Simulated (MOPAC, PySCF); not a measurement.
CH$_{7}$NSi$_{2}$, SMILES `C=[Si](N)[SiH3]`, neutral singlet in the gas phase. 

Z-matrix (Å, degrees):
```
Si
N 1 1.7130
H 2 1.0127 1 122.94
H 2 1.0144 3 113.08 1 -170.69
C 1 1.7147 2 124.29 3 -172.41
H 5 1.0905 1 125.49 2 1.47
H 5 1.0906 6 116.02 1 179.75
Si 1 2.3251 2 113.58 3 9.00
H 8 1.4937 1 107.66 2 -178.86
H 8 1.4973 9 109.51 1 121.30
H 8 1.4978 9 109.40 10 117.69
```
Charge 0, spin multiplicity 1.

All levels are single points at this geometry (PBE-D3(BJ)/def2-TZVP); Pople sets use spherical d functions. Orbital energies aren't observables, and empty levels follow the basis.

| level | HOMO (eV) | LUMO (eV) | gap (eV) | dipole (D) | vertical IE, Delta-SCF (eV) |
|---|---|---|---|---|---|
| PBE-D3(BJ)/def2-TZVP in PySCF | -4.74 | -1.51 | 3.23 | 2.36 | 7.58 |
| B3LYP/3-21G in PySCF | -5.03 | -0.16 | 4.86 | 2.23 | – |
| B3LYP/6-31G* in PySCF | -5.16 | -0.38 | 4.78 | 2.19 | 7.31 |
| B3LYP/LANL2DZ in PySCF | -5.39 | -0.50 | 4.89 | 2.19 | – |
| BP86/6-31G* in PySCF | -4.46 | -1.09 | 3.37 | 2.20 | – |
| PBE/6-31G* in PySCF | -4.37 | -1.02 | 3.35 | 2.18 | 7.32 |
| SVWN5/6-31G* in PySCF | -4.47 | -1.13 | 3.34 | 2.21 | 7.55 |
| HF/6-31G* in PySCF | -7.61 | 2.86 | 10.47 | 2.41 | 6.05 |
| HF/STO-3G in PySCF | -4.70 | 8.04 | 12.74 | 2.17 | – |
| AM1 in MOPAC | -8.12 | -0.72 | 7.40 | 1.41 | – |
| PM3 in MOPAC | -7.47 | -1.38 | 6.10 | 1.61 | – |
| PM6 in MOPAC | -7.61 | -0.31 | 7.30 | 3.38 | – |
| PM7 in MOPAC | -8.49 | -0.58 | 7.92 | 1.27 | – |
